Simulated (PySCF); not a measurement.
Compound: PtCp(SMe)(PH3), C6H11PPtS (singlet state).
Bonds: Pt1–C2, Pt1–C3, Pt1–C4, Pt1–C5, Pt1–C6, Pt1–S12, Pt1–P17, C2–C3, C2–C6, C3–C4, C4–C5, C5–C6, S12–C13. Hydrogens: H7 on C2; H8 on C3; H9 on C4; H10 on C5; H11 on C6; H14, H15, H16 on C13; H18, H19, H20 on P17.

Level of theory: PySCF 2.14.0, PBE0-D3(BJ)/def2-SVP geometry optimisation, gas phase, def2 core potentials past Kr.

(1) What internal coordinates does the optimisation give?

Results:

(1) 
| bond | length (pm) |
| --- | --- |
| Pt1–C2 | 237.9 |
| Pt1–C3 | 233.5 |
| Pt1–C4 | 236.0 |
| Pt1–C5 | 228.1 |
| Pt1–C6 | 240.6 |
| Pt1–S12 | 234.0 |
| Pt1–P17 | 219.4 |
| C2–C3 | 145.0 |
| C2–C6, C3–C4 | 140.5 |
| C2–H7 and 4 like bonds | 108.9 |
| C4–C5, C5–C6 | 143.7 |
| S12–C13 | 181.7 |
| C13–H14, C13–H15, C13–H16 | 110.1 |
| P17–H18 | 142.5 |
| P17–H19, P17–H20 | 141.7 |

Bonds in one row agree within 1 pm and their mean is given. A selection of angles:
| angle | degrees |
| --- | --- |
| C2–Pt1–C3 | 35.8 |
| C2–Pt1–C4 | 58.6 |
| C2–Pt1–C6 | 34.1 |
| C2–Pt1–S12 | 108.2 |
| C2–Pt1–P17 | 157.7 |
| C3–Pt1–C6 | 58.4 |
| C3–Pt1–S12 | 105.9 |
| C3–Pt1–P17 | 163.3 |
| C4–Pt1–S12 | 132.7 |
| C4–Pt1–P17 | 130.8 |
| C5–Pt1–S12 | 165.0 |
| C5–Pt1–P17 | 114.9 |
| C6–Pt1–S12 | 136.4 |
| C6–Pt1–P17 | 127.5 |
| S12–Pt1–P17 | 80.1 |
| Pt1–C2–C3 | 70.4 |
| Pt1–C2–C6 | 74.0 |
| C3–C2–C6 | 108.3 |
| Pt1–C4–C3 | 71.6 |
| Pt1–C5–C4 | 75.0 |
| Pt1–C5–C6 | 76.9 |
| C4–C5–C6 | 108.6 |
| Pt1–C6–C5 | 67.4 |
| Pt1–S12–C13 | 102.8 |

Torsions: C2–Pt1–C4–C3 -38° (synclinal); C2–Pt1–C5–C4 -78° (synclinal); C2–Pt1–S12–C13 -67° (synclinal). The mirror-image conformer, all signs reversed, is as good.

The C–C distances run from 1.402 Å (C2–C6) to 1.450 Å (C2–C3), a spread of 0.048 Å. Pt1 (platinum bonded to 5 C, P and S) has angles from 34.1° to 165.0°. S12 (sulfur bonded to C and Pt) is bent (angle 102.8°). P17 (phosphorus bonded to Pt and 3 H) is distorted tetrahedral (angles from 98.8° to 118.8°). The C–Pt distances run from 2.281 Å (Pt1–C5) to 2.406 Å (Pt1–C6), a spread of 0.125 Å.

Point group: C1 (no symmetry element, even within 0.4 Å). Stationary, but not proved a minimum.

The PBE0-D3(BJ)/def2-SVP geometry optimisation behind this (20 atoms in its input) took 24 min on one thread of Arm Neoverse V1, with a peak memory of 1.3 GiB. The host was shared, so the time is rough.
